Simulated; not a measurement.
Exchange energies: the exact (Fock) value of the Kohn-Sham orbitals and density-functional approximations, in hartree. Species: Sb4+ [Kr] 4d10 5s1; Hs2+ [Rn] 5f14 6d5 7s1; Ne [Ne]; Si4+ [Ne]; No [Rn] 5f14 7s2. Calculated with a radial shooting solver on a logarithmic mesh with Libxc functionals: non-relativistic Kohn-Sham, PBE, spin-polarised, spherical densities, point nucleus. Every spin shell is full or empty, so the densities are truly spherical. Functionals are evaluated on that one density, not self-consistently.

| functional | Sb4+ | Hs2+ | Ne | Si4+ | No |
|---|---|---|---|---|---|
| exact | -162.684 | -561.004 | -12.0448 | -19.1713 | -511.719 |
| LDA | -154.77 | -542.34 | -10.995 | -17.525 | -494.54 |
| PW86 | -162.31 | -558.20 | -12.182 | -19.248 | -509.54 |
| WC | -161.24 | -557.86 | -11.870 | -18.820 | -509.08 |
| SOGGA | -158.95 | -551.98 | -11.618 | -18.435 | -503.59 |
| B86b | -162.63 | -560.77 | -12.111 | -19.162 | -511.83 |
| EV93 | -162.19 | -557.68 | -12.339 | -19.445 | -509.03 |
| revTPSS | -161.16 | -556.01 | -12.070 | -19.094 | -507.39 |
| r2SCAN | -162.50 | -559.57 | -12.095 | -19.190 | -510.66 |
| Tao-Mo | -161.33 | -556.32 | -12.111 | -19.147 | -507.70 |
| TASK | -159.09 | -551.95 | -11.747 | -18.700 | -503.37 |

Run times: 5 timed runs behind this needed 0.18 to 0.58 s of wall time each (median 0.32 s), on one thread (processor not recorded).
